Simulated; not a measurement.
A set of 12 reactions (hydrogenolysis), with CCSD(T)/CBS values in kJ/mol:

| reaction | ΔE |
| --- | --- |
| `C#[C][Al]([Cl])[Cl]` + H₂ → `[Cl][AlH][Cl]` + `C#C` | 41.1 |
| `[OH][GeH2][SiH](O)F` + H₂ → `[OH][GeH3]` + `O[SiH2]F` | -19.5 |
| `NBCl` + H₂ → `BN` + HCl | 69.3 |
| `N[B](N)[AlH2]` + H₂ → `NBN` + `[AlH3]` | -51.5 |
| `C=NC=N` + H₂ → `C=N` + `C=N` | -27.9 |
| `COCCCF` + H₂ → `CCOC` + `CF` | -45.2 |
| `COCCCF` + H₂ → `CCCOC` + H–F | -102.3 |
| `[OH][InH][SH]` + H₂ → `[OH][InH2]` + H₂S | 78.2 |
| `[SeH][SnH3]` + H₂ → H₂Se + `[SnH4]` | 63.7 |
| `FC(F)Cl` + H₂ → `FCCl` + H–F | -74.0 |
| `O[SiH2]CCl` + H₂ → `O[SiH3]` + `CCl` | -16.9 |
| `C[O][SnH2][F]` + H₂ → `[F][SnH3]` + CH₃OH | 13.0 |

Gas-phase electronic energies from the program, PBE0-D4/def2-TZVP geometries. CCSD(T)/CBS adds triple-zeta CCSD(T) − MP2 to the extrapolated MP2 energy (def2 sets, frozen cores). This one scheme is used for every species. Functionals use def2-TZVPP. B3LYP here is the variant with VWN-RPA as its local correlation; programs differ in this. def2 core potentials past Kr. For Ge, In, Se, Sn outer-core shells are correlated without core-valence functions, which leaves a few kJ/mol of doubt a bond. Scalar relativity is left out up to krypton. Each species was taken in one conformer, which may not be the lowest.

Problem. Give the mean, mean absolute and largest difference (level minus CCSD(T)/CBS, kJ/mol) for: PBE-D4, r2SCAN-D4, B3LYP-D4, ωB97X-V, ωB97M-V, B2PLYP, PBE, r2SCAN, B3LYP, MP2/def2-TZVPP, HF/def2-QZVPP, MP2/def2-QZVPP, HF/CBS(def2), CCSD/CBS(def2). (Estimate.)

Solution. The calculation gave: 
```csv
level,mean,mean absolute,largest
PBE-D4,5.5,7.9,17.6
r2SCAN-D4,5.5,6.8,21.7
B3LYP-D4,0.5,5.2,12.2
ωB97X-V,-0.9,6.2,15.4
ωB97M-V,-0.8,5.4,14.1
B2PLYP,-3.6,6.2,-10.4
PBE,1.0,8.0,16.2
r2SCAN,4.4,6.3,21.4
B3LYP,-6.7,10.0,-14.4
MP2/def2-TZVPP,1.6,3.5,7.6
HF/def2-QZVPP,-19.1,20.2,-36.5
MP2/def2-QZVPP,3.1,4.6,8.0
HF/CBS(def2),-19.1,20.2,-36.6
CCSD/CBS(def2),-4.6,4.6,-6.5
```

The largest T1 diagnostic in the set is 0.017, for `[OH][InH2]` (customary mark 0.02).

CCSD(T)/CBS is a level of theory with its own doubt, and the functionals carry their triple-zeta basis error, so these figures describe this set and don't rank the functionals.

Wall times of runs on species here (2 to 15 atoms): PBE0-D4/def2-TZVPP single point (34 runs), 0.05 to 4.3 s each on 2 to 8 threads; B97M-V/def2-TZVPP single point (33 runs), 0.15 to 16 s each on 2 to 8 threads; CCSD(T)/def2-TZVPP single point (34 runs), 0.1 s to 14 min each on 2 to 8 threads, plus one NVIDIA H100 GPU for one of the runs; PBE0-D4/def2-TZVP vibrational analysis (33 runs), 0.15 s to 5.2 min each on 2 to 8 threads. They ran on various AMD EPYC, Arm Neoverse and Intel Xeon processors (where recorded). Some hosts and some GPUs were shared, so the times are rough. The program was a development build.
